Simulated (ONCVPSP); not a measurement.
What one change does to a pseudopotential (protactinium (Pa), ONCV)

```
Element                 : Pa
Generator               : ONCVPSP 4.0.1
Type                    : optimised norm-conserving Vanderbilt (ONCV)
Functional              : revPBE
Relativity              : scalar-relativistic
Frozen core             : [Xe] 4f14 5d10
Valence charge          : 13
Reference configuration : 5f2 6s2 6p6 6d1 (charge +2)
Partial waves           : 6s: rc 2.20 bohr, ncon 4, nbas 8, qcut 5.2 1/bohr, 2 projectors, debl 2.9 Ha; 6p: rc 2.20 bohr, ncon 4, nbas 9, qcut 3.6 1/bohr, 1 projector; 6d: rc 2.45 bohr, ncon 3, nbas 6, qcut 3.5 1/bohr, 1 projector; 5f: rc 1.70 bohr, ncon 4, nbas 9, qcut 11.1 1/bohr, 2 projectors, debl 0.9 Ha
Local potential         : polynomial inside 1.45 bohr (lpopt 5, dvloc0 6 Ha)
Core correction         : none
```

In the s channel the program set the typed energies aside and used -2.149, 0.050 Ha.

Change: s: qcut 3.9; p: qcut 2.7; d: qcut 2.6; f: qcut 8.3.

Cutoffs: the cutoffs (Ha) at which the residual kinetic energy of the hardest occupied pseudo-wave falls to 1 and 0.1 mHa per electron; they do not see the model core or the augmentation charge, which bear on the density cutoff. Errors are all-electron minus pseudo energies relative to the spin-unpolarised reference configuration.

Question: What does the change do?

Answer: The potential gets neither clearly harder nor softer (42 Ha and 53 Ha → 31 Ha and 53 Ha); of the 4 tests that both files solve, the error grows in 3 and shrinks in 0 by more than 15 % and 0.3 meV (median size 10.6 → 11.9 meV); neither file shows a bound ghost.

```csv
quantity,base,changed
"cutoff, loose",42 Ha,31 Ha
"cutoff, tight",53 Ha,53 Ha
loose cutoff by channel,"s 10 Ha, p 14 Ha, d 4.5 Ha, f 42 Ha","s 9.7 Ha, p 15 Ha, d 4.9 Ha, f 31 Ha"
bound ghosts,none,none
GHOST(+) flags under 300 eV,s at 65.6 eV,s at 50.7 eV
"error for 5f2 6s2 6p6 6d1 7s2, meV [ΔE -18.21 eV]",+11,+13
"error for 5f2 6s2 6p6 6d1 7s1, meV [ΔE -11.69 eV]",+6.4,+7.8
"error for 5f2 6s2 6p6 6d0, meV [ΔE 17.80 eV]",-11,-11
"error for 5f2 6s2 6p6 6d1.5 7s1.5, meV [ΔE -17.30 eV]",+11,+14
s: phases at 2.23 bohr within 0.05 rad from the reference energy up to (Ha; the scan ends near 5),2.3,1.6
p: phases at 2.23 bohr within 0.05 rad from the reference energy up to (Ha; the scan ends near 5),-0.2,-0.2
d: phases at 2.49 bohr within 0.05 rad from the reference energy up to (Ha; the scan ends near 5),n/a,n/a
f: phases at 1.73 bohr within 0.05 rad from the reference energy up to (Ha; the scan ends near 5),to the end of the scan,to the end of the scan
```

Time and hardware: of two timed runs behind this, the shorter took 5.9 s of wall time and the longer 6.1 s, on one thread (processor not recorded).
